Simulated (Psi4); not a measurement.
Cl$_{4}$Se, charge -2, singlet, geometry from GFN2-xTB of the parent state (a state made from the parent by changing its charge) (a gas-phase anion, which may not be bound at this level); TPSS/6-31G* (Psi4).

The Psi4 input:
```
memory 2 GB

molecule mol {
-2 1
  Se    0.027561   -0.034455    0.547568
  Cl    0.925975   -1.150438   -1.022558
  Cl    1.878870    1.387565    0.606973
  Cl   -1.102224    1.370333   -1.285446
  Cl   -1.757745   -1.538548    0.605896
}

set basis 6-31g*
set reference rks

energy('tpss')
print_variables()
```

Predict the main parts of the log of this Psi4 run.


```
   => Loading Basis Set <=

    Name: 6-31G*
    Role: ORBITAL
    Keyword: BASIS

         ---------------------------------------------------------
                                   SCF
               by Justin Turney, Rob Parrish, Andy Simmonett
                          and Daniel G. A. Smith
                              RKS Reference
         ---------------------------------------------------------

  ==> Geometry <==

    Molecular point group: c1
    Full point group: C1

    Geometry (in Angstrom), charge = -2, multiplicity = 1:

       Center              X                  Y                   Z               Mass
    ------------   -----------------  -----------------  -----------------  -----------------
         SE           0.026310015858    -0.032891020018     0.522707599237    79.916521800000
         CL           0.924724015858    -1.148874020018    -1.047418400763    34.968852682000
         CL           1.877619015858     1.389128979982     0.582112599237    34.968852682000
         CL          -1.103474984142     1.371896979982    -1.310306400763    34.968852682000
         CL          -1.758995984142    -1.536984020018     0.581035599237    34.968852682000

  Running in c1 symmetry.

  Rotational constants: A =      0.05122  B =      0.03324  C =      0.02888 [cm^-1]
  Rotational constants: A =   1535.56919  B =    996.46052  C =    865.65502 [MHz]
  Nuclear repulsion =  788.030815907158171

  Charge       = -2
  Multiplicity = 1
  Electrons    = 104
  Nalpha       = 52
  Nbeta        = 52

  ==> Algorithm <==

  SCF Algorithm Type is DF.
  DIIS enabled.
  MOM disabled.
  Fractional occupation disabled.
  Guess Type is SAD.
  Energy threshold   = 1.00e-06
  Density threshold  = 1.00e-06
  Integral threshold = 1.00e-12

  ==> Primary Basis <==

  Basis Set: 6-31G*
    Blend: 6-31G*
    Number of shells: 44
    Number of basis functions: 111
    Number of Cartesian functions: 111
    Spherical Harmonics?: false
    Max angular momentum: 2

  ==> DFT Potential <==

   => LibXC <=

    Version 7.1.2
    S. Lehtola, C. Steigemann, M. J. T. Oliveira, and M. A. L. Marques,  SoftwareX 7, 1–5 (2018) (10.1016/j.softx.2017.11.002)

   => Composite Functional: TPSS <=

    TPSS Meta-GGA XC Functional

    J. Tao, et al., Phys. Rev. Lett., 91, 146401, 2003

    Deriv               =              1
    GGA                 =           TRUE
    Meta                =           TRUE

    Exchange Hybrid     =          FALSE
    MP2 Hybrid          =          FALSE

   => Exchange Functionals <=

    1.0000   XC_MGGA_X_TPSS

   => Correlation Functionals <=

    1.0000   XC_MGGA_C_TPSS

   => LibXC Density Thresholds  <==

    XC_MGGA_C_TPSS:  1.00E-15
    XC_MGGA_X_TPSS:  1.00E-15

   => Molecular Quadrature <=

    Radial Scheme          =       TREUTLER
    Pruning Scheme         =           NONE
    Nuclear Scheme         =       TREUTLER

    Blocking Scheme        =         OCTREE
    BS radius alpha        =              1
    Pruning alpha          =              1
    Radial Points          =             75
    Spherical Points       =            302
    Total Points           =         104232
    Total Blocks           =            862
    Max Points             =            256
    Max Functions          =            103
    Weights Tolerance      =       1.00E-15

   => Loading Basis Set <=

    Name: (6-31G* AUX)
    Role: JKFIT
    Keyword: DF_BASIS_SCF

  ==> Integral Setup <==

  SCF_SUBTYPE=INCORE selected. In-core MEM_DF algorithm will be used.
  Using in-core AOs.

  ==> MemDFJK: Density-Fitted J/K Matrices <==

    J tasked:                   Yes
    K tasked:                    No
    wK tasked:                   No
    Algorithm:                 Core
    Schwarz Cutoff:           1E-12
    Mask sparsity (%):       7.2397
    Fitting Condition:        1E-10

   => Auxiliary Basis Set <=

  Basis Set: (6-31G* AUX)
    Blend: CC-PVDZ-JKFIT
    Number of shells: 191
    Number of basis functions: 729
    Number of Cartesian functions: 729
    Spherical Harmonics?: false
    Max angular momentum: 3

  Minimum eigenvalue in the overlap matrix is 6.7301075506E-04.
  Reciprocal condition number of the overlap matrix is 1.1738006574E-04.
    Using symmetric orthogonalization.

  ==> Pre-Iterations <==

  SCF Guess: Superposition of Atomic Densities via on-the-fly atomic UHF (no occupation information).

   -------------------------
    Irrep   Nso     Nmo
   -------------------------
     A        111     111
   -------------------------
    Total     111     111
   -------------------------

  ==> Iterations <==

                           Total Energy        Delta E     RMS |[F,P]|

   @DF-RKS iter SAD: -4239.40373413791167   -4.23940e+03   0.00000e+00
   @DF-RKS iter   1: -4241.04128965595737   -1.63756e+00   2.19422e-02 ADIIS/DIIS
   @DF-RKS iter   2: -4240.24552497000059    7.95765e-01   2.76089e-02 ADIIS/DIIS
   @DF-RKS iter   3: -4241.92245252801786   -1.67693e+00   3.08971e-03 ADIIS/DIIS
   @DF-RKS iter   4: -4241.75350501543744    1.68948e-01   4.30949e-03 ADIIS/DIIS
   @DF-RKS iter   5: -4241.96898808767219   -2.15483e-01   1.58781e-03 ADIIS/DIIS
   @DF-RKS iter   6: -4241.98930281052617   -2.03147e-02   4.84289e-04 ADIIS/DIIS
   @DF-RKS iter   7: -4241.99123390149725   -1.93109e-03   1.65712e-04 ADIIS/DIIS
   @DF-RKS iter   8: -4241.99151377892304   -2.79877e-04   4.85973e-05 DIIS
   @DF-RKS iter   9: -4241.99152587617300   -1.20972e-05   2.27906e-05 DIIS
   @DF-RKS iter  10: -4241.99153291912171   -7.04295e-06   3.86995e-06 DIIS
   @DF-RKS iter  11: -4241.99153307678807   -1.57666e-07   1.50099e-06 DIIS
   @DF-RKS iter  12: -4241.99153310806651   -3.12784e-08   3.09467e-07 DIIS
  Energy and wave function converged.

  ==> Post-Iterations <==

   Electrons on quadrature grid:
      Ntotal   =  103.9999923911 ; deviation = -7.609e-06

    Orbital Energies [Eh]
    ---------------------

    Doubly Occupied:

       1A   -452.508654     2A   -100.688161     3A   -100.644809
       4A   -100.644809     5A   -100.551945     6A    -57.265346
       7A    -51.341756     8A    -51.340923     9A    -51.334593
      10A     -8.927333    11A     -8.882347    12A     -8.882323
      13A     -8.787823    14A     -7.328180    15A     -6.708409
      16A     -6.698075    17A     -6.697331    18A     -6.660338
      19A     -6.660321    20A     -6.655029    21A     -6.655028
      22A     -6.653993    23A     -6.653986    24A     -6.563064
      25A     -6.561800    26A     -6.561421    27A     -5.291861
      28A     -5.289396    29A     -5.268360    30A     -1.680214
      31A     -1.679300    32A     -1.663418    33A     -1.661811
      34A     -1.657350    35A     -0.480940    36A     -0.399525
      37A     -0.397122    38A     -0.304762    39A     -0.260412
      40A     -0.061615    41A     -0.058859    42A     -0.007557
      43A      0.016329    44A      0.050252    45A      0.053307
      46A      0.055871    47A      0.069634    48A      0.075859
      49A      0.105172    50A      0.138846    51A      0.142306
      52A      0.213596

    Virtual:

      53A      0.229819    54A      0.273583    55A      0.515078
      56A      0.552215    57A      0.594358    58A      0.615040
      59A      0.649480    60A      0.676983    61A      0.685631
      62A      0.695931    63A      0.705411    64A      0.738864
      65A      0.769571    66A      0.784244    67A      0.786722
      68A      0.806420    69A      0.817658    70A      0.836326
      71A      0.840137    72A      0.858436    73A      0.878160
      74A      0.883107    75A      0.888316    76A      0.958224
      77A      0.966289    78A      0.998729    79A      1.004692
      80A      1.143229    81A      1.169182    82A      1.176868
      83A      1.181398    84A      1.181656    85A      1.187055
      86A      1.192060    87A      1.207125    88A      1.211435
      89A      1.228278    90A      1.236227    91A      1.256044
      92A      1.269627    93A      1.274894    94A      1.301549
      95A      1.306158    96A      1.410115    97A      1.457107
      98A      1.471128    99A      1.552040   100A      1.970690
     101A      4.497007   102A      4.503646   103A      4.505389
     104A      4.517598   105A      4.540300   106A      4.620986
     107A      4.656660   108A      4.682900   109A      4.768884
     110A      5.758096   111A     89.915664

    Final Occupation by Irrep:
              A
    DOCC [    52 ]
    NA   [    52 ]
    NB   [    52 ]

  @DF-RKS Final Energy: -4241.99153310806651

   => Energetics <=

    Nuclear Repulsion Energy =            788.0308159071581713
    One-Electron Energy =               -7495.6196926496086235
    Two-Electron Energy =                2666.2780499886348480
    DFT Exchange-Correlation Energy =    -200.6807063542514413
    Empirical Dispersion Energy =           0.0000000000000000
    VV10 Nonlocal Energy =                  0.0000000000000000
    Total Energy =                      -4241.9915331080665055

Computation Completed

Properties will be evaluated at   0.000000,   0.000000,   0.000000 [a0]

Properties computed using the SCF density matrix

 Multipole Moments:

 ------------------------------------------------------------------------------------
     Multipole            Electronic (a.u.)      Nuclear  (a.u.)        Total (a.u.)
 ------------------------------------------------------------------------------------

 L = 1.  Multiply by 2.5417464519 to convert [e a0] to [Debye]
 Dipole X            :          1.2027348           -0.2411940            0.9615408
 Dipole Y            :         -1.4969691            0.3015246           -1.1954445
 Dipole Z            :          5.9552470           -4.7918615            1.1633855
 Magnitude           :                                                    1.9253868

 ------------------------------------------------------------------------------------

  Variable Map:
  ----------------------------------------------------------------------------
  "CURRENT ENERGY"              =>   -4241.991533108067
  "CURRENT REFERENCE ENERGY"    =>   -4241.991533108067
  "DD SOLVATION ENERGY"         =>       0.000000000000
  "DFT FUNCTIONAL TOTAL ENERGY" =>   -4241.991533108067
  "DFT TOTAL ENERGY"            =>   -4241.991533108067
  "DFT VV10 ENERGY"             =>       0.000000000000
  "DFT XC ENERGY"               =>    -200.680706354251
  "GRID ELECTRONS ALPHA"        =>      51.999996195565
  "GRID ELECTRONS BETA"         =>      51.999996195565
  "GRID ELECTRONS TOTAL"        =>     103.999992391130
  "NUCLEAR REPULSION ENERGY"    =>     788.030815907158
  "ONE-ELECTRON ENERGY"         =>   -7495.619692649609
  "PCM POLARIZATION ENERGY"     =>       0.000000000000
  "PE ENERGY"                   =>       0.000000000000
  "SCF ITERATION ENERGY"        =>   -4241.991533108067
  "SCF ITERATIONS"              =>      12.000000000000
  "SCF TOTAL ENERGY"            =>   -4241.991533108067
  "TWO-ELECTRON ENERGY"         =>    2666.278049988635
  "XC GRID RADIAL POINTS"       =>      75.000000000000
  "XC GRID SPHERICAL POINTS"    =>     302.000000000000
  "XC GRID TOTAL POINTS"        =>  104232.000000000000

  Array Variable Map:
  ----------------------------------------------------------------------------
  "CURRENT DIPOLE"              =>       0.961540813891 ... 1.163385496689 1 by 3
  "SCF DIPOLE"                  =>       0.961540813891 ... 1.163385496689 1 by 3
  "SCF TOTAL ENERGIES"          =>   -4239.403734137912 ... -4241.991533108067 1 by 13
```
